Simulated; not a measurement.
The numbers below are computed, except where a source is named.
Au+, 78 electrons, occupied as [Xe] 4f14 5d10. Level of theory: scalar-relativistic Kohn-Sham, LDA (Slater exchange, Perdew-Wang correlation), spin-unpolarised, spherical densities, point nucleus (a radial shooting solver on a logarithmic mesh with Libxc functionals).

Normalised radial functions P(r) = r R(r), r in bohr:

r              4p       4d       6s
0.001182   0.0077   0.0000   0.0298
0.001615   0.0128   0.0001   0.0368
0.002206   0.0214   0.0002   0.0449
0.003014   0.0357   0.0005   0.0535
0.004117   0.0590   0.0012   0.0617
0.005625   0.0966   0.0027   0.0676
0.007684   0.1553   0.0061   0.0685
0.0105     0.2429   0.0137   0.0604
0.01434    0.3647   0.0304   0.0389
0.01959    0.5146   0.0653   0.0015
0.02677    0.6599   0.1343  -0.0479
0.03657    0.7241   0.2595  -0.0932
0.04996    0.5874   0.4596  -0.1042
0.06825    0.1494   0.7196  -0.0504
0.09324   -0.5166   0.9395   0.0612
0.1274    -1.0137   0.9061   0.1486
0.174     -0.7702   0.3953   0.0942
0.2377     0.3333  -0.5478  -0.1005
0.3248     1.4954  -1.4206  -0.2166
0.4437     1.7234  -1.6282  -0.0466
0.6062     1.0715  -1.1493   0.2581
0.8281     0.3753  -0.5118   0.3083
1.131      0.0686  -0.1357  -0.0301
1.546      0.0057  -0.0192  -0.4788
2.112      0.0002  -0.0012  -0.7046
2.885      0.0000  0.0000  -0.6141
3.941      0.0000  0.0000  -0.3499
5.384      0.0000  0.0000  -0.1241
7.355      0.0000  0.0000  -0.0246
10.05      0.0000  0.0000  -0.0023

4p: eigenvalue -554.28 eV, 2 radial nodes at r = 0.0736, 0.220 bohr, <r> = 0.434 bohr, 90 % of the charge inside 0.629 bohr. 4d: eigenvalue -334.39 eV, 1 radial node at r = 0.201 bohr, <r> = 0.459 bohr, 90 % of the charge inside 0.684 bohr. 6s (empty): eigenvalue -13.596 eV, 5 radial nodes at r = 0.0198, 0.0795, 0.205, 0.465, 1.11 bohr, <r> = 2.61 bohr, 90 % of the charge inside 3.84 bohr.

Time and hardware: the calculation behind this needed 0.22 s of wall time on one thread (processor not recorded).
